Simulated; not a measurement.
The numbers below are computed, except where a source is named.
Species: Ra V. Configuration: [Hg] 6p4 (the NIST ground configuration).

Code: a radial shooting solver on a logarithmic mesh with Libxc functionals. Model: Dirac Kohn-Sham, PBEsol, spin-unpolarised, spherical densities, finite nucleus; open shells are shared between the two j in proportion to 2j + 1; Fermi nuclear charge, rms radius 5.7211 fm.

Energy parts (Ry):
part                        energy
total                  -50057.8007
kinetic                 59890.2478
electron-nucleus      -127743.7402
Hartree                 18663.5923
exchange-correlation     -867.9007

Orbitals (lengths in bohr, moments of r in powers of bohr; <r^-3> diverges for s and p1/2):
[
 {"orbital": "1s1/2", "occ.": "2", "eigenvalue (Ry)": "-7636.833", "<r^-3>": "-"},
 {"orbital": "2s1/2", "occ.": "2", "eigenvalue (Ry)": "-1404.472", "<r^-3>": "-"},
 {"orbital": "2p1/2", "occ.": "2", "eigenvalue (Ry)": "-1353.549", "<r^-3>": "-"},
 {"orbital": "2p3/2", "occ.": "4", "eigenvalue (Ry)": "-1127.660", "<r^-3>": "30070"},
 {"orbital": "3s1/2", "occ.": "2", "eigenvalue (Ry)": "-350.4011", "<r^-3>": "-"},
 {"orbital": "3p1/2", "occ.": "2", "eigenvalue (Ry)": "-327.0340", "<r^-3>": "-"},
 {"orbital": "3p3/2", "occ.": "4", "eigenvalue (Ry)": "-275.6214", "<r^-3>": "7315"},
 {"orbital": "3d3/2", "occ.": "4", "eigenvalue (Ry)": "-237.5798", "<r^-3>": "1295"},
 {"orbital": "3d5/2", "occ.": "6", "eigenvalue (Ry)": "-226.9128", "<r^-3>": "1022"},
 {"orbital": "4s1/2", "occ.": "2", "eigenvalue (Ry)": "-88.00471", "<r^-3>": "-"},
 {"orbital": "4p1/2", "occ.": "2", "eigenvalue (Ry)": "-77.58440", "<r^-3>": "-"},
 {"orbital": "4p3/2", "occ.": "4", "eigenvalue (Ry)": "-64.48772", "<r^-3>": "1878"},
 {"orbital": "4d3/2", "occ.": "4", "eigenvalue (Ry)": "-47.60067", "<r^-3>": "308.3"},
 {"orbital": "4d5/2", "occ.": "6", "eigenvalue (Ry)": "-45.16690", "<r^-3>": "237.0"},
 {"orbital": "4f5/2", "occ.": "6", "eigenvalue (Ry)": "-23.05465", "<r^-3>": "56.33"},
 {"orbital": "4f7/2", "occ.": "8", "eigenvalue (Ry)": "-22.44937", "<r^-3>": "53.00"},
 {"orbital": "5s1/2", "occ.": "2", "eigenvalue (Ry)": "-20.47253", "<r^-3>": "-"},
 {"orbital": "5p1/2", "occ.": "2", "eigenvalue (Ry)": "-16.58503", "<r^-3>": "-"},
 {"orbital": "5p3/2", "occ.": "4", "eigenvalue (Ry)": "-13.69894", "<r^-3>": "411.4"},
 {"orbital": "5d3/2", "occ.": "4", "eigenvalue (Ry)": "-8.03214", "<r^-3>": "53.24"},
 {"orbital": "5d5/2", "occ.": "6", "eigenvalue (Ry)": "-7.61953", "<r^-3>": "40.34"},
 {"orbital": "6s1/2", "occ.": "2", "eigenvalue (Ry)": "-5.13791", "<r^-3>": "-"},
 {"orbital": "6p1/2", "occ.": "1.33333", "eigenvalue (Ry)": "-4.03839", "<r^-3>": "-"},
 {"orbital": "6p3/2", "occ.": "2.66667", "eigenvalue (Ry)": "-3.54073", "<r^-3>": "70.91"}
]

The highest occupied level is 6p3/2 at -48.174 eV. Summed over all electrons, <r^2> = 45.31 bohr^2, which gives a Langevin (diamagnetic) susceptibility term of -35.9 x 10^-6 cm^3/mol. The density falls to 0.001 e/bohr^3 at r = 3.55 bohr.

The calculation behind this took 0.19 s of wall time on one thread (processor not recorded).
